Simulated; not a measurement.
U XC, 3 electrons, occupied as [He] 2s1.

Calculated with a radial shooting solver on a logarithmic mesh with Libxc functionals: scalar-relativistic Kohn-Sham, exchange-only LDA, spin-polarised, spherical densities, point nucleus; open shells are filled with parallel spins first (spin-orbit coupling, left out, can overturn this in heavy ions).

Energy parts (eV):
part                  energy
total             -295314.98
kinetic            394666.83
electron-nucleus  -693376.76
Hartree              5351.44
exchange            -1956.50

Orbitals (lengths in bohr, moments of r in powers of bohr; <r^-3> diverges for s and p1/2; r(max) is where P^2 peaks; r(90%) holds 90 % of the orbital's charge):
1s up: occ. 1; eigenvalue (eV) -128944.3; r(max) 0.008101; r(90%) 0.0252; <r^2> 0.0002592
1s down: occ. 1; eigenvalue (eV) -128902.6; r(max) 0.008103; r(90%) 0.0251; <r^2> 0.0002591
2s up: occ. 1; eigenvalue (eV) -32768.85; r(max) 0.04710; r(90%) 0.0857; <r^2> 0.003609
2s down: occ. 0; eigenvalue (eV) -32611.03; r(max) 0.04708; r(90%) 0.0858; <r^2> 0.003614

The highest occupied level is 2s up at -32769 eV. Summed over all electrons, <r^2> = 0.004127 bohr^2, which gives a Langevin (diamagnetic) susceptibility term of -0.00327 x 10^-6 cm^3/mol.

Cost: the run behind this took 0.05 s of wall time on one thread (processor not recorded).
